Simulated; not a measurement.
Ionisation ladder of tin, from Sn to Sn21+. Each ion is in the ground configuration listed by NIST, and IE = E(next ion) - E(this ion). All-electron calculation, scalar-relativistic Kohn-Sham, BLYP, spin-polarised, spherical densities, finite nucleus; open shells are filled with parallel spins first (spin-orbit coupling, left out, can overturn this in heavy ions); Fermi nuclear charge, rms radius 4.6519 fm. Program: a radial shooting solver on a logarithmic mesh with Libxc functionals.

[
 {"species": "Sn", "configuration": "[Kr] 4d10 5s2 5p2", "E (hartree)": "-6177.68636", "IE, Delta-SCF (eV)": "7.109", "-e(HOMO) (eV)": "3.907", "HOMO": "5p up", "<r> HOMO (bohr)": "3.22", "IE, NIST (eV)": "7.344", "kind": "exp.", "error (eV)": "-0.235"},
 {"species": "Sn+", "configuration": "[Kr] 4d10 5s2 5p1", "E (hartree)": "-6177.42513", "IE, Delta-SCF (eV)": "14.133", "-e(HOMO) (eV)": "10.488", "HOMO": "5p up", "<r> HOMO (bohr)": "2.90", "IE, NIST (eV)": "14.633", "kind": "exp.", "error (eV)": "-0.500"},
 {"species": "Sn2+", "configuration": "[Kr] 4d10 5s2", "E (hartree)": "-6176.90576", "IE, Delta-SCF (eV)": "30.854", "-e(HOMO) (eV)": "26.150", "HOMO": "5s", "<r> HOMO (bohr)": "2.22", "IE, NIST (eV)": "30.506", "kind": "exp.", "error (eV)": "+0.348"},
 {"species": "Sn3+", "configuration": "[Kr] 4d10 5s1", "E (hartree)": "-6175.77188", "IE, Delta-SCF (eV)": "41.611", "-e(HOMO) (eV)": "36.579", "HOMO": "5s up", "<r> HOMO (bohr)": "2.12", "IE, NIST (eV)": "40.74", "kind": "exp.", "error (eV)": "+0.871"},
 {"species": "Sn4+", "configuration": "[Kr] 4d10", "E (hartree)": "-6174.24269", "IE, Delta-SCF (eV)": "76.632", "-e(HOMO) (eV)": "67.526", "HOMO": "4d", "<r> HOMO (bohr)": "1.07", "IE, NIST (eV)": "77.03", "kind": "exp.", "error (eV)": "-0.398"},
 {"species": "Sn5+", "configuration": "[Kr] 4d9", "E (hartree)": "-6171.42653", "IE, Delta-SCF (eV)": "95.517", "-e(HOMO) (eV)": "85.934", "HOMO": "4d down", "<r> HOMO (bohr)": "1.04", "IE, NIST (eV)": "94", "kind": "theory", "error (eV)": "+1.517"},
 {"species": "Sn6+", "configuration": "[Kr] 4d8", "E (hartree)": "-6167.91633", "IE, Delta-SCF (eV)": "115.30", "-e(HOMO) (eV)": "105.29", "HOMO": "4d down", "<r> HOMO (bohr)": "1.01", "IE, NIST (eV)": "113", "kind": "theory", "error (eV)": "+2.4"},
 {"species": "Sn7+", "configuration": "[Kr] 4d7", "E (hartree)": "-6163.67925", "IE, Delta-SCF (eV)": "135.88", "-e(HOMO) (eV)": "125.49", "HOMO": "4d down", "<r> HOMO (bohr)": "0.985", "IE, NIST (eV)": "135", "kind": "theory", "error (eV)": "+0.9"},
 {"species": "Sn8+", "configuration": "[Kr] 4d6", "E (hartree)": "-6158.68561", "IE, Delta-SCF (eV)": "157.22", "-e(HOMO) (eV)": "146.46", "HOMO": "4d down", "<r> HOMO (bohr)": "0.961", "IE, NIST (eV)": "156", "kind": "theory", "error (eV)": "+1.2"},
 {"species": "Sn9+", "configuration": "[Kr] 4d5", "E (hartree)": "-6152.90804", "IE, Delta-SCF (eV)": "185.48", "-e(HOMO) (eV)": "174.00", "HOMO": "4d up", "<r> HOMO (bohr)": "0.933", "IE, NIST (eV)": "184", "kind": "theory", "error (eV)": "+1.5"},
 {"species": "Sn10+", "configuration": "[Kr] 4d4", "E (hartree)": "-6146.09171", "IE, Delta-SCF (eV)": "208.97", "-e(HOMO) (eV)": "197.16", "HOMO": "4d up", "<r> HOMO (bohr)": "0.913", "IE, NIST (eV)": "208", "kind": "theory", "error (eV)": "+1.0"},
 {"species": "Sn11+", "configuration": "[Kr] 4d3", "E (hartree)": "-6138.41220", "IE, Delta-SCF (eV)": "233.10", "-e(HOMO) (eV)": "220.98", "HOMO": "4d up", "<r> HOMO (bohr)": "0.895", "IE, NIST (eV)": "232", "kind": "theory", "error (eV)": "+1.1"},
 {"species": "Sn12+", "configuration": "[Kr] 4d2", "E (hartree)": "-6129.84577", "IE, Delta-SCF (eV)": "257.83", "-e(HOMO) (eV)": "245.43", "HOMO": "4d up", "<r> HOMO (bohr)": "0.877", "IE, NIST (eV)": "258", "kind": "theory", "error (eV)": "-0.2"},
 {"species": "Sn13+", "configuration": "[Kr] 4d1", "E (hartree)": "-6120.37078", "IE, Delta-SCF (eV)": "283.07", "-e(HOMO) (eV)": "270.43", "HOMO": "4d up", "<r> HOMO (bohr)": "0.861", "IE, NIST (eV)": "282", "kind": "theory", "error (eV)": "+1.1"},
 {"species": "Sn14+", "configuration": "[Kr]", "E (hartree)": "-6109.96817", "IE, Delta-SCF (eV)": "383.25", "-e(HOMO) (eV)": "369.72", "HOMO": "4p", "<r> HOMO (bohr)": "0.791", "IE, NIST (eV)": "379", "kind": "theory", "error (eV)": "+4.3"},
 {"species": "Sn15+", "configuration": "[Ar] 3d10 4s2 4p5", "E (hartree)": "-6095.88389", "IE, Delta-SCF (eV)": "410.65", "-e(HOMO) (eV)": "397.06", "HOMO": "4p down", "<r> HOMO (bohr)": "0.781", "IE, NIST (eV)": "407", "kind": "theory", "error (eV)": "+3.7"},
 {"species": "Sn16+", "configuration": "[Ar] 3d10 4s2 4p4", "E (hartree)": "-6080.79269", "IE, Delta-SCF (eV)": "438.13", "-e(HOMO) (eV)": "424.52", "HOMO": "4p down", "<r> HOMO (bohr)": "0.772", "IE, NIST (eV)": "437", "kind": "theory", "error (eV)": "+1.1"},
 {"species": "Sn17+", "configuration": "[Ar] 3d10 4s2 4p3", "E (hartree)": "-6064.69159", "IE, Delta-SCF (eV)": "473.93", "-e(HOMO) (eV)": "459.55", "HOMO": "4p up", "<r> HOMO (bohr)": "0.762", "IE, NIST (eV)": "466", "kind": "theory", "error (eV)": "+7.9"},
 {"species": "Sn18+", "configuration": "[Ar] 3d10 4s2 4p2", "E (hartree)": "-6047.27493", "IE, Delta-SCF (eV)": "503.03", "-e(HOMO) (eV)": "488.62", "HOMO": "4p up", "<r> HOMO (bohr)": "0.753", "IE, NIST (eV)": "506", "kind": "theory", "error (eV)": "-3.0"},
 {"species": "Sn19+", "configuration": "[Ar] 3d10 4s2 4p1", "E (hartree)": "-6028.78883", "IE, Delta-SCF (eV)": "531.98", "-e(HOMO) (eV)": "517.72", "HOMO": "4p up", "<r> HOMO (bohr)": "0.745", "IE, NIST (eV)": "537", "kind": "theory", "error (eV)": "-5.0"},
 {"species": "Sn20+", "configuration": "[Ar] 3d10 4s2", "E (hartree)": "-6009.23892", "IE, Delta-SCF (eV)": "612.75", "-e(HOMO) (eV)": "598.38", "HOMO": "4s", "<r> HOMO (bohr)": "0.714", "IE, NIST (eV)": "608", "kind": "theory", "error (eV)": "+4.8"},
 {"species": "Sn21+", "configuration": "[Ar] 3d10 4s1", "E (hartree)": "-5986.72065", "IE, Delta-SCF (eV)": "646.70", "-e(HOMO) (eV)": "631.82", "HOMO": "4s up", "<r> HOMO (bohr)": "0.707", "IE, NIST (eV)": "642.4", "kind": "semi-emp.", "error (eV)": "+4.4"}
]

Reference values: NIST Atomic Spectra Database (exp. = measured, semi-emp. = semi-empirical, theory = theoretical value adopted there). The ionisation energy per charge of the ion left behind rises most, in proportion, at Sn4+ ([Kr] 4d10), from 10.403 to 15.326 eV. Against the entries that are not theoretical the mean signed error is -0.5 % and the largest -3.4 %. Open shells are spherical and high-spin; term and fine-structure splittings are not resolved. Spin-orbit splitting is averaged out at the scalar-relativistic level.

Timing: 23 timed runs behind this took 0.19 to 0.32 s of wall time each (median 0.26 s), on one thread (processor not recorded).
